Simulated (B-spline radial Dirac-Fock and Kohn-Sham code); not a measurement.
These are calculated numbers from a radial B-spline solver; the model is configuration-average Dirac-Fock orbitals.

**Question.** This computed X-ray form factor belongs to an atom or ion in its tabulated ground configuration. Which?

```csv
sin θ/λ (Å⁻¹),f₀
0.05,25.976
0.15,25.789
0.25,25.419
0.5,23.782
1.2,16.270
1.6,12.184
2,9.194
3,5.738
4,4.403
```

**Answer.** Ce³²⁺, with 26 electrons in [Ar] 3d8. f₀ tends to the number of electrons as s goes to zero, which the first rows give only roughly, and the rate of fall reflects the nuclear charge, 58.

**Question.** This computed X-ray form factor belongs to an atom or ion in its tabulated ground configuration. Which?

```tsv
sin θ/λ (Å⁻¹)	f₀
0.1	27.969
0.17	27.910
0.21	27.864
0.3	27.723
0.64	26.767
1.36	22.977
1.64	21.107
2.39	15.962
4.19	7.796
```

**Answer.** Np⁶⁵⁺, with 28 electrons in [Ar] 3d10. f₀ tends to the number of electrons as s goes to zero, which the first rows give only roughly, and the rate of fall reflects the nuclear charge, 93.
